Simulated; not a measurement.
Species: the gold ion Au+. Configuration: [Kr] 4d10 4f14 5s2 5p5.5 5d10 6p0.5 (fractional occupations, a model configuration).

All-electron calculation, Dirac Kohn-Sham, exchange-only B88, spin-unpolarised, spherical densities, finite nucleus; open shells fill j = l - 1/2 first; Fermi nuclear charge, rms radius 5.4371 fm. Program: a radial shooting solver on a logarithmic mesh with Libxc functionals.

Energy parts (eV):
total: -518081.97
kinetic: 594920.07
electron-nucleus: -1303897.57
Hartree: 200739.27
exchange: -9843.74

Orbitals (lengths in bohr, moments of r in powers of bohr; <r^-3> diverges for s and p1/2):
orbital  occ.  eigenvalue (eV)   <1/r>  <r^-3>
1s1/2       2        -80628.79   95.68       -
2s1/2       2        -14224.83   23.52       -
2p1/2       2        -13646.23   23.49       -
2p3/2       4        -11810.19   19.14   20520
3s1/2       2        -3365.242   8.634       -
3p1/2       2        -3103.970   8.550       -
3p3/2       4        -2698.840   7.416    4769
3d3/2       4        -2263.176   7.314   832.9
3d5/2       6        -2176.089   7.056   690.8
4s1/2       2        -738.6511   3.653       -
4p1/2       2        -627.0314   3.544       -
4p3/2       4        -529.8410   3.151    1147
4d3/2       4        -346.7723   2.948   179.6
4d5/2       6        -328.6713   2.857   145.6
5s1/2       2        -118.6497   1.481       -
4f5/2       6         -93.8817   2.481   30.29
4f7/2       8         -90.0669   2.446   28.77
5p1/2       2         -82.3303   1.354       -
5p3/2     3.5         -65.6762   1.209   192.7
5d3/2       4         -17.5061  0.8786   16.94
5d5/2       6         -15.8618  0.8410   13.13
6p1/2     0.5          -7.6815  0.3753       -
6p3/2       0          -6.6353  0.3329   11.75

The highest occupied level is 6p1/2 at -7.682 eV. The density falls to 0.001 e/bohr^3 at r = 4.03 bohr. Summed over all electrons, <r^2> = 52.77 bohr^2, which gives a Langevin (diamagnetic) susceptibility term of -41.8 x 10^-6 cm^3/mol.

Time and hardware: the calculation behind this took 0.18 s (wall time) on one thread (processor not recorded).
